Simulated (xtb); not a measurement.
xtb input:

```bash
xtb mol.xyz --gfn 1 --sp --chrg 0 --uhf 0
```
mol.xyz:
```
10

C     -1.52379418     0.06130286     0.07646245
C     -0.32880716    -0.32837335    -0.77946214
C      1.00775955    -0.07716829    -0.13590950
O      1.16751738     0.39077004     0.96138732
H     -1.52549417    -0.49086208     1.01625237
H     -1.49533263     1.12247111     0.32386088
H     -2.45717114    -0.14613921    -0.44755506
H     -0.32357628     0.20529229    -1.73836024
H     -0.35341482    -1.39076380    -1.05338353
H      1.88390076    -0.36072591    -0.75845780
```

Q: What final total energy does it print?

A: -14.25777 Eh (GFN1-xTB).
